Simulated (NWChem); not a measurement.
```tsv
	SMILES	formula	geometry optimised at
A	[S]=[Mo]([SH])(=[NH])[F]	MoNH2S2F	PBE0/def2-SVP
B	ClB	BH2Cl	PBE0-D3(BJ)/def2-TZVP
C	[TiH]([Cl])([Cl])[Cl]	TiHCl3	PBE0/def2-SVP
D	CC(F)C	C3H7F	PBE0/def2-SVP
```

Question: Rank by dipole moment, lowest first, as NWChem gives it at PBE/def2-SVP; def2 core potentials past Kr. Flexible species stand in one conformer each, which need not be the lowest.

Answer: B (0.18 D), C (0.50 D), D (1.61 D), A (2.68 D)
